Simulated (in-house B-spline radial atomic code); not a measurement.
**How G0W0 and RPA depend on the start: the americium ion Am⁺**

Configuration [Rn] 5f7 7s1, highest spin. Computed with a B-spline radial code for spherical atoms: all electrons, scalar-relativistic (spin-free one-electron X2C), finite nucleus, each spin shell either full or empty, empty states to l = 9 with an (l + 1/2)⁻⁴ tail; G0W0 by contour deformation at full frequency.

Without the two-electron picture change, the correlation of inner shells comes somewhat too large for so heavy an element.

RPA overbinds a lone outer s electron by self-correlation, and G0W0 tends to as well.

```tsv
start	mean-field 7s up (eV)	G0W0 (eV)	QP weight	RPA correlation (Eh)
Hartree-Fock	-10.939	-11.959	0.966	-8.2238
LDA VWN5	-9.684	-12.405	0.866	-8.8038
PBE	-9.427	-12.348	0.863	-8.7966
PBE0	-9.909	-12.267	0.932	-8.6347
r2SCAN	-9.493	-12.336	0.914	-8.6948
HSE06	-9.615	-12.297	0.918	-8.6506
B3LYP (VWN-RPA)	-9.874	-12.329	0.928	-8.6676
SCAN	-9.629	-12.358	0.764	-8.7254
TPSS	-9.234	-12.317	0.866	-8.7748
BHandHLYP	-10.304	?	?	?
CAM-B3LYP	-10.894	-12.257	0.953	-8.5967
LC-wPBE	-11.693	-12.172	0.963	-8.596
wB97X	-11.337	-12.144	0.962	-8.5621
PBEsol	-9.473	?	?	?
r2SCAN0	-10.002	-12.243	0.938	-8.5664
```

(1) What G0W0 level, weight and RPA correlation energy follow from the PBEsol start?

(2) What G0W0 level, weight and RPA correlation energy follow from the BHandHLYP start?

(3) How much of the dependence on the start does G0W0 remove?

Answers

(1) G0W0 level -12.362 eV, weight 0.859, RPA correlation -8.7997 hartree.

(2) G0W0 level -12.186 eV, weight 0.949, RPA correlation -8.4891 hartree.

(3) The mean-field levels span 2.46 eV and the G0W0 levels 0.446 eV. Against 11.7 ± 0.4 eV (NIST, semi-empirical) the G0W0 removal energies are off by +0.26 to +0.70 eV, with spin-orbit coupling, Breit and QED terms left out.

Cost: 14 timed runs behind this needed 20 to 35 s of wall time each (median 26 s), on one thread (processor not recorded).
